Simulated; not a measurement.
Input (RPA@PBE/cc-pVQZ):

Input:
```yaml
crystal:
  periodic: [false, false, false]
  atoms:
    - {symbol: Ge, position_ang: [1.15501481, -0.40159227, -0.12991688]}
    - {symbol: O, position_ang: [1.48082589, 0.07183168, -1.69342625]}
    - {symbol: Br, position_ang: [-1.39448804, 0.35075140, 0.50585001]}
basis:
  gaussian:
    orbitals: cc-pVQZ
hamiltonian:
  xc: pbe
total_charge: -1
magnetization: {spin_polarized: false}
correlation: {method: rpa, electrons: outside_noble_gas}
```

End of the output:

```
integrals: 0.32 GiB planned
1224 factors; integrals over basis functions are off by at most 9.3e-4 eV
mean field: 1.31 GiB planned
mean field evaluation 1: about -128595.3233 eV, gradient 3.9e1 eV
mean field evaluation 2: about -128595.3176 eV, gradient 3.9e1 eV
mean field evaluation 4: about -128595.4366 eV, gradient 3.2e1 eV
mean field evaluation 8: about -128597.3832 eV, gradient 4.8e-1 eV
mean field evaluation 16: about -128597.3835 eV, gradient 1.8e-4 eV
mean field -128597.38348757 eV, -4725.8666767309 hartree, gradient 7.5e-6 eV, S^2 0.000000; 0 other end points of the search recorded, 0 dependent functions left out
29 core orbitals not correlated
reference -128514.15602343 eV, -4722.8081238375 hartree; 9, 9 occupied and 153, 153 virtual orbitals, 1224 factors
Total energy: -128538.59099195 eV, -4723.7060923678 hartree
```
